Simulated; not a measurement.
Gas-phase electronic energies from the program, PBE0-D4/def2-TZVP geometries. CCSD(T)/CBS is the MP2 limit (def2-TZVPP, def2-QZVPP) plus CCSD(T) − MP2 in def2-TZVPP, frozen cores. This one scheme is used for every species. Functionals use def2-TZVPP. B3LYP here is the variant with VWN-RPA as its local correlation; programs differ in this. One conformer a species, not always the lowest.

Consider the silylene formation by 1,1-elimination: `CN[SiH](N)O` → `CNN` + `O[SiH]`.

```tsv
level	ΔE (kcal/mol)	difference from CCSD(T)/CBS
PBE-D4	109.3	-7.0
r2SCAN-D4	118.9	2.6
PBE0-D4	114.9	-1.4
B3LYP-D4	112.7	-3.6
PBE	106.6	-9.7
r2SCAN	118.2	1.9
PBE0	112.6	-3.7
HF/def2-TZVPP	114.6	-1.7
MP2/def2-TZVPP	120.7	4.4
SCS-MP2/def2-TZVPP	116.7	0.4
CCSD/def2-TZVPP	114.1	-2.2
CCSD(T)/def2-TZVPP	114.0	-2.3
HF/def2-QZVPP	115.0	-1.3
MP2/def2-QZVPP	122.2	5.9
HF/CBS(def2)	115.1	-1.2
CCSD/CBS(def2)	116.4	0.1
CCSD(T)/CBS	116.3	0
```

Largest T1 diagnostic among the species: 0.016.

The D4 term adds +4.2 kcal/mol with B3LYP and +2.3 kcal/mol with PBE0; it sums over pairs of atoms, weighted by their polarisabilities, and B3LYP, whose exchange is more repulsive, gets the larger term. From PBE to PBE0 (25 % exact exchange), in def2-TZVPP and without D4, ΔE moves by +6.0 kcal/mol.

CCSD(T)/CBS has its own doubt, a few kJ/mol and more with outer-core shells, so smaller differences from it don't rank the levels.

Wall-clock times of runs on species here (4 to 13 atoms): PBE-D4/def2-TZVPP single point (3 runs), 0.4 to 2.9 s each; r2SCAN-D4/def2-TZVPP single point (3 runs), 0.8 to 6 s each; PBE0-D4/def2-TZVP relaxation (3 runs), 2.1 to 45 s each; PBE0-D4/def2-TZVP vibrational analysis (2 runs), 6 to 61 s each. They ran on 2 to 4 threads of Arm Neoverse V1 or Arm Neoverse V2 (where recorded). Some hosts were shared with other jobs. The program was a development build.
